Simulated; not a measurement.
Q: All-electron atom: Cn in [Rn] 5f14 6d9.5 7s2 7p0.5 (fractional occupations, a model configuration). Method: Dirac Kohn-Sham, BLYP, spin-unpolarised, spherical densities, finite nucleus; open shells fill j = l - 1/2 first; Fermi nuclear charge, rms radius 6.07 fm (estimated from 0.836 A^(1/3) + 0.57 fm); computed with a radial shooting solver on a logarithmic mesh with Libxc functionals. Some entries of the table are withheld. Estimate them.

| orbital | occ. | eigenvalue (Ry) | <1/r> (bohr^-1) | <r> (bohr) |
|---|---|---|---|---|
| 1s1/2 | 2 | -14063.92 | 185.8 | 0.009826 |
| 2s1/2 | 2 | -2856.702 | 49.81 | 0.04027 |
| 2p1/2 | 2 | -2786.228 | 50.58 | 0.03121 |
| 2p3/2 | 4 | -1989.297 | 28.75 | 0.04461 |
| 3s1/2 | 2 | -764.6578 | 17.44 | 0.1068 |
| 3p1/2 | 2 | -729.3810 | 17.52 | 0.09861 |
| 3p3/2 | 4 | -536.8316 | 11.72 | 0.1225 |
| 3d3/2 | 4 | -480.6796 | 11.62 | 0.1044 |
| 3d5/2 | 6 | -447.7696 | 10.76 | 0.1108 |
| 4s1/2 | 2 | -217.8511 | (1) | 0.2292 |
| 4p1/2 | 2 | -200.4421 | 7.348 | 0.2245 |
| 4p3/2 | 4 | -145.6369 | 5.375 | 0.2681 |
| 4d3/2 | 4 | (2) | 5.208 | 0.2595 |
| 4d5/2 | 6 | (3) | 4.900 | 0.2711 |
| 4f5/2 | 6 | -73.69323 | 4.686 | 0.2503 |
| 4f7/2 | 8 | -71.09056 | 4.572 | 0.2557 |
| 5s1/2 | 2 | -56.15083 | (4) | 0.4538 |
| 5p1/2 | 2 | -48.34701 | 3.322 | 0.4609 |
| 5p3/2 | 4 | -32.67406 | 2.557 | 0.5466 |
| 5d3/2 | 4 | -21.25950 | 2.353 | 0.5783 |
| 5d5/2 | 6 | -19.04140 | 2.226 | 0.6040 |
| 6s1/2 | 2 | -9.98117 | 1.515 | (5) |
| 6p1/2 | 2 | -7.17758 | 1.403 | 0.9932 |
| 5f5/2 | 6 | -5.61212 | (6) | 0.7031 |
| 5f7/2 | 8 | -5.14774 | (7) | 0.7201 |
| 6p3/2 | 4 | -3.94725 | 1.070 | 1.230 |
| 6d3/2 | 4 | -0.81947 | 0.7919 | 1.650 |
| 7s1/2 | 2 | -0.73204 | 0.5280 | 2.441 |
| 6d5/2 | 5.5 | -0.58034 | 0.7238 | 1.803 |
| 7p1/2 | 0.5 | -0.23500 | 0.3934 | 3.274 |
| 7p3/2 | 0 | -0.06869 | 0.2483 | 5.158 |

A: 
(1) 4s1/2 <1/r> (bohr^-1): 7.410
(2) 4d3/2 eigenvalue (Ry): -118.3546
(3) 4d5/2 eigenvalue (Ry): -109.5015
(4) 5s1/2 <1/r> (bohr^-1): 3.420
(5) 6s1/2 <r> (bohr): 0.9304
(6) 5f5/2 <1/r> (bohr^-1): 1.851
(7) 5f7/2 <1/r> (bohr^-1): 1.802

Run time: the calculation behind this took 0.29 s of wall time on one thread (processor not recorded).
